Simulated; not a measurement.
Relaxed structures of CH₄BNS, closed shell (PBE0-D4/def2-TZVP; forces vanish, vibrations not checked; lower isomers may exist, and structures with a doubtful reference or unclear bonds are left out; Å). Program: an electronic-structure code. Basis: def2-TZVPP. Cores are frozen in the correlated methods.

(1) Rank them by CCSD(T) energy, lowest first, and give each one's height above the lowest. Links in brackets join atoms within 1.22 times the sum of their covalent radii (1.1 for two metals). (Judge from chemistry; the value comes from the calculation.)
A.
CH₄BNS ([NH2][C][BH][SH])
```
8
angstrom
B -0.3258 0.0095 -0.7835
C 0.7338 0.1753 0.1363
N 1.8144 0.1319 0.8016
S -1.7964 -1.0482 -0.5540
H 2.5617 -0.5326 0.6067
H -0.2873 0.6710 -1.7793
H 2.0078 0.7642 1.5744
H -1.4635 -1.6063 0.6210
```
B.
a complex of CH₂BNS ([N][C][BH][SH]) + H₂
```
8
angstrom
B -0.0971 -0.5618 -0.8327
C 0.8194 -0.0490 0.2747
N 1.5047 0.3343 1.1187
S -1.2740 -1.8387 -0.5349
H -1.3872 2.2452 0.1044
H -0.0366 -0.1133 -1.9310
H -1.9815 2.0489 -0.3029
H -1.0171 -2.0442 0.7695
```
C.
CH₄BNS ([NH][C][BH2][SH])
```
8
angstrom
B -0.4818 0.2897 -0.7126
C 0.7339 0.3331 0.2455
N 1.6342 0.3261 0.9683
S -1.1778 -1.4779 -0.5108
H -1.2268 1.1876 -0.4060
H -0.0271 0.4211 -1.8244
H 2.3919 0.2049 1.6032
H -1.8465 -1.2845 0.6368
```
D.
CH₄BNS ([SH][C]1[BH2][NH]1)
```
8
angstrom
B -0.6640 0.4835 -0.9723
C 0.4402 0.2074 0.1336
N -0.4600 -0.6862 0.1078
S 1.8431 0.5143 1.0244
H -1.5212 1.2831 -0.7199
H -0.4030 0.1974 -2.1072
H 1.8100 -0.5622 1.8413
H -0.6076 -1.5281 0.6489
```
E.
CH₄BNS ([NH][C][BH][SH2])
```
8
angstrom
B -0.5427 0.3102 -0.3555
C 0.7381 0.2180 0.2556
N 1.8777 0.0855 0.6704
S -1.5208 -1.2503 -0.4643
H -1.0777 1.2420 -0.8605
H -0.6768 -2.2624 -0.7732
H 2.0338 0.2564 1.6650
H -1.7497 -1.7755 0.7702
```

The T1 diagnostic stays at or below 0.017. The restricted Hartree–Fock reference is unstable towards an unrestricted one at one or more of these structures.

## Answers

(1) By the calculation: B (0.0 kJ/mol), C (30.7 kJ/mol), A (77.5 kJ/mol), D (102.3 kJ/mol), E (201.7 kJ/mol). Heights count from the lowest.

For scale, one of the runs: CCSD(T)/def2-TZVPP, 191 basis functions, launched by `dft run in.yaml --threads 2 --pin off --events-out ev --progress --plain --max-ram 4352MiB`. Hardware: 2 CPU threads of an Arm Neoverse V2, shared host. Wall time 48 s; peak host memory 2.1 GiB.
